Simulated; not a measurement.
Ac, configuration [Rn] 7s2 6d(up 1, down 0). Calculated with a radial shooting solver on a logarithmic mesh with Libxc functionals: scalar-relativistic Kohn-Sham, LDA (Slater exchange, Perdew-Wang correlation), spin-polarised, spherical densities, finite nucleus; Fermi nuclear charge, rms radius 5.6697 fm.

Normalised radial functions P(r) = r R(r), r in bohr:

```
   r/bohr * 7s up (the largest magnitude, 0.541, reaches the edge; | marks zero)
  0.00107                             |*
 0.001473                             |*
 0.002045                             | *
 0.002817                             | *
 0.003879                             | *
 0.005342                             | *
 0.007356                             | *
  0.01013                             | *
  0.01406                             |*
  0.01937                            *|
  0.02667                           * |
  0.03673                          *  |
  0.05058                           * |
  0.06965                             *
  0.09669                             |   *
   0.1332                             |   *
   0.1834                            *|
   0.2525                       *     |
   0.3478                           * |
   0.4789                             |      *
   0.6595                             |      *
   0.9156                        *    |
    1.261               *             |
    1.736                        *    |
    2.391                             |             *
    3.293                             |                          *
    4.535                             |                        *
    6.295                             |             *
    8.669                             |    *
    11.94                             |*
```

7s up: eigenvalue -4.221 eV, 6 radial nodes at r = 0.0163, 0.0666, 0.171, 0.377, 0.813, 1.90 bohr, <r> = 4.28 bohr, 90 % of the charge inside 6.22 bohr.

Run time: the calculation behind this needed 0.39 s on one thread (processor not recorded).
